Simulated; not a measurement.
`BB1OC1F` + `[NH2][AlH][Cl]` → `B[NH][AlH][Cl]` + `FC1BO1`  (cleavage of the B–B bond)

Program: an electronic-structure code. Geometries: PBE0-D4/def2-TZVP. ΔE: electronic, gas phase. CCSD(T)/CBS adds triple-zeta CCSD(T) − MP2 to the extrapolated MP2 energy (def2 sets, frozen cores). DFT in def2-TZVPP. Each species was taken in one conformer, which may not be the lowest. Close contacts that the SMILES don't draw, and that count in the energies: H···Al 1.99 Å in `B[NH][AlH][Cl]`.

CCSD(T)/CBS gives -123.6 kJ/mol.

(1) Another level gave -114.6 kJ/mol. Which?
A. r2SCAN0/def2-TZVPP
B. revPBE/def2-TZVPP
C. PBE/def2-TZVPP
D. RPA@PBE/def2-TZVPP

Largest T1 diagnostic among the species: 0.016.

Results:

(1) C. PBE -114.6, revPBE -108.3, r2SCAN0 -122.0, RPA@PBE/def2-TZVPP -126.4 kJ/mol.

From PBE to PBE0 (25 % exact exchange), in def2-TZVPP and without D4, ΔE moves by −3.5 kJ/mol. The D4 term adds −3.2 kJ/mol with B3LYP and −1.6 kJ/mol with PBE0; it sums over pairs of atoms, weighted by their polarisabilities, and B3LYP, whose exchange is more repulsive, gets the larger term. At CCSD(T), def2-SVP lies −21.4 kJ/mol from the extrapolated value and def2-TZVPP −0.1 kJ/mol.

B3LYP here is the variant with VWN-RPA as its local correlation; programs differ in this.

CCSD(T)/CBS has its own doubt, a few kJ/mol and more with outer-core shells, so smaller differences from it don't rank the levels.

Wall times of runs on species here (6 to 8 atoms): CCSD(T)/def2-SVP single point (4 runs), 0.5 to 4.1 s each; PBE0-D4/def2-TZVPP single point (4 runs), 1.1 to 2.8 s each; PBE0-D4/def2-TZVP relaxation (4 runs), 15 to 74 s each; PBE0-D4/def2-TZVP vibrational analysis (4 runs), 23 s to 1.8 min each. They ran on 2 threads of Arm Neoverse V1 or Intel Xeon 6975P-C (where recorded). Some hosts were shared with other jobs. The program was a development build.
